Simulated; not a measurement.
Job for the program: U-CCSD(T)/cc-pVDZ on BH6N (SMILES B.N), a point of a bond scan (R = 1.118 Å).

Input:
```yaml
crystal:
  periodic: [false, false, false]
  atoms:
    - {symbol: B, position_ang: [0.24110658, 0.71646625, 0.54143343]}
    - {symbol: H, position_ang: [1.06053104, 0.26654095, 1.30683230]}
    - {symbol: H, position_ang: [0.69017431, 1.54276761, -0.21704457]}
    - {symbol: H, position_ang: [-0.78508878, 1.06009332, 1.07861883]}
    - {symbol: N, position_ang: [-0.18885986, -0.56121119, -0.42410721]}
    - {symbol: H, position_ang: [-0.62173844, -1.39324785, 0.18350217]}
    - {symbol: H, position_ang: [0.61665346, -0.92530833, -0.92480236]}
    - {symbol: H, position_ang: [-0.88339810, -0.28033829, -1.11028583]}
basis:
  gaussian:
    orbitals: cc-pVDZ
correlation: {method: ccsd_t, electrons: outside_noble_gas}
scf: {omitted_lower_state_checks: [cluster_reference]}
magnetization: {spin_polarized: true, initial_magnetization: 0}
```

It printed:

```
WARN dft: RAYON_NUM_THREADS=1 ignored (pool sized by the plan → 1); use --threads N
Functional definition: HF
these checks for a lower state are left out or cut short: cluster_reference
integrals: 0.04 GiB planned
523 factors; integrals over basis functions are off by at most 1.3e-3 eV
mean field: 0.11 GiB planned
mean field evaluation 1: about -2246.3757 eV, gradient 1.6e1 eV
mean field evaluation 2: about -2246.4516 eV, gradient 1.6e1 eV
mean field evaluation 4: about -2248.0511 eV, gradient 1.8e0 eV
mean field evaluation 8: about -2248.0711 eV, gradient 8.0e-5 eV
mean field -2248.07106451 eV, -82.6150878233 hartree, gradient 1.6e-6 eV, S^2 0.000000; 0 other end points of the search recorded, 0 dependent functions left out
2 core orbitals not correlated
reference -2248.07106451 eV, -82.6150878233 hartree; 7, 7 occupied and 49, 49 virtual orbitals, 523 factors
second order -8.18258063 eV of doubles, -0.00000000 eV of singles
coupled cluster: 0.17 GiB planned
cycle   1  -8.88028243 eV  change   -7.0e-1 eV  update   5.9e-2
cycle   2  -9.15507922 eV  change   -2.7e-1 eV  update   1.8e-2
cycle   3  -9.18065440 eV  change   -2.6e-2 eV  update   4.9e-3
cycle   4  -9.18095108 eV  change   -3.0e-4 eV  update   1.3e-3
cycle   5  -9.18095293 eV  change   -1.8e-6 eV  update   3.2e-4
cycle   6  -9.18090347 eV  change    4.9e-5 eV  update   9.1e-5
cycle   7  -9.18089405 eV  change    9.4e-6 eV  update   2.4e-5
cycle   8  -9.18089676 eV  change   -2.7e-6 eV  update   7.6e-6
perturbative correction -0.20565723 eV, -0.0075577636 hartree
Total energy: -2257.45761849 eV, -82.9600373197 hartree
Checks for a lower state left out: cluster_reference
```

The run converged.

Cost: very roughly 2.4 core-seconds.
